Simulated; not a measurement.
These are the eigenvalues of the occupied orbitals of an atom or ion with whole-number occupations (eV). All-electron calculation, scalar-relativistic Kohn-Sham, PBEsol, spin-polarised, spherical densities, finite nucleus; Fermi nuclear charge, rms radius of each element as measured or else 0.836 A^(1/3) + 0.57 fm. Program: a radial shooting solver on a logarithmic mesh with Libxc functionals.

orbital  eigenvalue
1s up     -109899.1
1s down   -109899.1
2s up     -20402.45
2s down   -20402.45
2p up     -17093.12
2p down   -17093.11
3s up     -5132.309
3s down   -5132.301
3p up     -4207.753
3p down   -4207.746
3d up     -3374.895
3d down   -3374.888
4s up     -1308.434
4s down   -1308.422
4p up     -1005.926
4p down   -1005.913
4d up     -691.2280
4d down   -691.2137
4f up     -354.2152
4f down   -354.2006
5s up     -307.4710
5s down   -307.4453
5p up     -215.1091
5p down   -215.0766
5d up     -115.4310
5d down   -115.3812
6s up      -70.0204
6s down    -69.9145
6p up      -46.9584
6p down    -46.7411
7s up      -23.2115

Which element is it, and in what charge state? The configuration may be excited. Open shells, if any, are filled with parallel spins first.

Answer. Z = 90, thorium, charge +3: Th3+ in [Rn] 7s1. The list shows which subshells hold electrons but not how many an open one holds; the 1s level, -4038.7 hartree, gives Z - s = 89.9 by -(Z - s)^2/2, which with screening and relativity narrows Z to a few neighbours, and the depths of the outer levels then fix element, charge and occupations together.

Time and hardware: the calculation behind this needed 0.3 s on one thread (processor not recorded).
